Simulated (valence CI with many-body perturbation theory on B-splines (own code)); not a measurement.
**Questions on Ts¹⁰²⁺**

Method: valence CI with perturbative core correlation (CI+MBPT): five valence electrons over a frozen Dirac-Fock core [Ne], radial functions for each j: 9 s, 9 p, 8 d, 6 f, 3 g, 1 h, with the one-electron correlation potential Σ1, the two-electron term Σ2, the three-electron term Σ3, Breit, model QED; selected CI, second order for the rest, scaled by the run's own slope (own B-spline code, finite nucleus).

No measured spectrum was set against this ion. As an estimate, large intervals hold to a few tenths of a per cent, small ones and those within an open d or f shell to about a per cent. Among the levels kept, up to 1600 cm⁻¹ of a level comes from second order outside the variational space, and about a tenth of that is noise between levels of different J, which matters for small intervals. The start configuration was taken from a lighter ion of the sequence.

Levels are named by their leading jj configuration (3d3/2^4 stands for four electrons in 3d with j = 3/2), which in mixed levels can hold well under half, so a name can repeat and another be missing.

Rates and lifetimes use the calculated energies. Strong lines usually hold to 10 to 20 %, long lifetimes can be off by a factor of two.

(1) What is the ground level?

(2) What is the ionisation energy?

(3) What are the static dipole polarisabilities of the lowest levels?

(4) Where does the other parity begin?

(5) Among levels below 5166.3 eV, which E1 lines absorb most strongly from the ground level?

(6) How well does LS coupling describe the low levels?

(7) Name the longest-lived excited levels whose lifetime is computed, and their main decay.

Answers

(1) (3s^2 3p1/2^2 3p3/2) J=3/2, composition 50 % 3s2 3p3 2P° + 28 % 3s2 3p3 2D° + 23 % 3s2 3p3 4S°, g = 1.299.

(2) 17837 eV.

(3) (3s^2 3p1/2^2 3p3/2) J=3/2 0.000196 (tensor 9.0e-06) bohr³, of which the core gives 5.07e-06.

(4) At (3s^2 3p1/2^2 3d3/2) J=3/2, 420.1 eV.

(5) to (3s^2 3p1/2 3p3/2 3d3/2) J=3/2 at 0.2842 nm, f = 0.841; to (3s^2 3p1/2 3p3/2 3d3/2) J=5/2 at 0.2862 nm, f = 0.598; to (3s^2 3p1/2 3p3/2 3d3/2) J=1/2 at 0.2846 nm, f = 0.285.

(6) Among the lowest 20 levels the leading LS term, summed over configurations, holds 51 % on average. For single configurations the figures are 49 % in LS and 93 % in jj coupling. Terms mix most in the J = 3/2 level at 4256.0 eV, where the leading one holds 28 %.

(7) (3s^2 3p1/2^2 3d3/2) J=3/2 at 420.1 eV lives 27.2 ps, mostly by E1 to (3s^2 3p1/2^2 3p3/2) J=3/2; (3s^2 3p1/2 3p3/2 3d5/2) J=9/2 at 4930.4 eV lives 20.0 ps, mostly by E2 to (3s^2 3p1/2^2 3d5/2) J=5/2; (3s^2 3p1/2 3p3/2 3d3/2) J=7/2 at 4264.5 eV lives 15.9 ps, mostly by E2 to (3s^2 3p1/2^2 3d3/2) J=3/2.

Timing: the calculation behind this took 33 s (wall time) on one thread of Arm Neoverse V1. The host was shared with other jobs, which can slow a run.
